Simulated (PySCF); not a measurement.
This PySCF input asks for the NMR shieldings of `[SiH3][Se][SiH2]C([SiH3])[SiH3]`, CH₁₂SeSi₄; the geometry comes from GFN2-xTB.

```python
import basis_set_exchange as bse
import numpy as np
from pyscf import gto, dft
from pyscf.prop import nmr

atoms = """
Si    3.133549    0.196825    0.359562
Se    1.926559    1.971365   -0.389578
Si    0.077517    0.921604   -1.267327
C    -0.659268   -0.325311   -0.044533
Si   -2.072317   -1.315879   -0.849714
Si   -1.173147    0.472995    1.613054
H     4.465600    0.726273    0.606090
H     2.518166   -0.323022    1.579177
H     3.135010   -0.834495   -0.675610
H    -0.816562    2.031033   -1.578201
H     0.537478    0.265857   -2.495212
H     0.131775   -1.044990    0.191081
H    -3.148849   -0.407347   -1.242237
H    -2.573554   -2.309265    0.101889
H    -1.570002   -2.006092   -2.040846
H    -1.647605   -0.586286    2.508528
H    -2.244997    1.439136    1.371130
H    -0.028111    1.133915    2.241091
"""
names = dict.fromkeys(["Si", "Se", "C", "H"], "pcSseg-1")
basis = {el: gto.basis.parse(bse.get_basis(n, elements=[el], fmt="nwchem")) for el, n in names.items()}
mol = gto.M(atom=atoms, basis=basis, charge=0, verbose=0)
mf = dft.RKS(mol, xc="PBE0")
mf.grids.level = 2
mf.grids.alignment = dft.numint.BLKSIZE   # the property module wants whole blocks of grid points
mf.conv_tol = 1e-9
mf.kernel()

calc = nmr.RKS(mf)   # GIAO
C = mf.mo_coeff
Co = C[:, mf.mo_occ > 0]
resp = mf.gen_response(singlet=True, hermi=2)
def vind(x):   # induced exchange potential for any number of trial vectors
    d = np.einsum("pi,xij,qj->xpq", C, 2 * x.reshape(-1, C.shape[1], Co.shape[1]), Co, optimize=True)
    return np.einsum("xpq,pi,qj->xij", resp(d - d.transpose(0, 2, 1)), C, Co, optimize=True).ravel()
mo1, _ = nmr.rhf.solve_mo1(calc, with_cphf=vind)
sigma = calc.kernel(mo1)
for i, s in enumerate(sigma):   # ppm
    w = np.linalg.eigvalsh((s + s.T) / 2)
    print("%2d %-2s iso %8.1f  s11 %8.1f  s22 %8.1f  s33 %8.1f" % (i, mol.atom_pure_symbol(i), w.mean(), *w))
```

Q: What does it print?

A: 
```
 0 Si iso    414.9  s11    379.2  s22    406.4  s33    459.2
 1 Se iso   2390.8  s11   2235.1  s22   2390.1  s33   2547.2
 2 Si iso    372.7  s11    314.1  s22    384.4  s33    419.6
 3 C  iso    201.5  s11    193.8  s22    203.1  s33    207.6
 4 Si iso    421.5  s11    388.6  s22    401.2  s33    474.8
 5 Si iso    421.4  s11    393.2  s22    401.0  s33    470.1
 6 H  iso     27.1  s11     22.6  s22     24.4  s33     34.3
 7 H  iso     27.2  s11     22.4  s22     26.3  s33     32.8
 8 H  iso     27.1  s11     23.2  s22     24.8  s33     33.4
 9 H  iso     26.8  s11     22.1  s22     25.7  s33     32.7
10 H  iso     26.4  s11     20.6  s22     26.1  s33     32.4
11 H  iso     32.3  s11     26.2  s22     31.0  s33     39.6
12 H  iso     27.9  s11     24.3  s22     25.9  s33     33.4
13 H  iso     27.6  s11     23.5  s22     25.5  s33     33.7
14 H  iso     27.6  s11     23.5  s22     26.0  s33     33.4
15 H  iso     27.7  s11     24.0  s22     25.4  s33     33.8
16 H  iso     27.9  s11     24.7  s22     25.4  s33     33.5
17 H  iso     27.2  s11     21.9  s22     28.5  s33     31.0
```

These numbers come from an equivalent density-fitted implementation of the same equations, which agrees with the script to about 0.01 ppm for H and up to a few tenths of a ppm for heavy atoms, so last digits may differ.

Relativistic effects, spin–orbit coupling among them, are left out; they matter for Se and for the light atoms bonded to it.

Size and cost of the density-fitted run: 214 basis functions, 59 s wall time on 1 thread of an Arm Neoverse V2, shared host; peak memory 1.1 GiB.
